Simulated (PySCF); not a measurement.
Cartesian coordinates (Å):
```xyz
5

Si    -0.3452     0.2244     0.4500
S      1.0218    -1.0427    -0.3688
H      0.9570    -0.4827    -1.5989
H     -0.9813     1.2763    -0.3507
H     -0.6524     0.0248     1.8684
```
Charge +1, spin multiplicity 1.

### Question
Give the LUMO, total energy, HOMO and HOMO–LUMO gap at the level B3LYP-D3(BJ)/def2-TZVP run with PySCF 2.14.0.

### Answer

```
Item                  Value
-------------  ------------
LUMO               -9.05 eV
total energy   -689.2603 Ha
HOMO              -14.58 eV
HOMO–LUMO gap       5.53 eV
```
